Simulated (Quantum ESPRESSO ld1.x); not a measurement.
All-electron atom: the lawrencium ion Lr3+ in [Rn] 5f13 7p1 (not the ground configuration). Calculated with ld1.x of Quantum ESPRESSO 7.5: Dirac Kohn-Sham, LDA (Slater exchange, VWN5 correlation), spin-unpolarised, spherical densities, point nucleus; open shells fill j = l - 1/2 first.

X-ray form factor f0, the Fourier transform of the density (f0(0) = 100):

sin(theta)/lambda (1/angstrom)  f0 (electrons)
0.05                                    99.024
0.1                                     96.360
0.15                                    92.574
0.2                                     88.181
0.25                                    83.526
0.3                                     78.845
0.4                                     70.065
0.5                                     62.604
0.6                                     56.494
0.8                                     47.268
1                                       40.590
1.25                                    34.300
1.5                                     29.282
2                                       21.532

Run time: the calculation behind this took 0.9 s of wall time on one thread (processor not recorded).
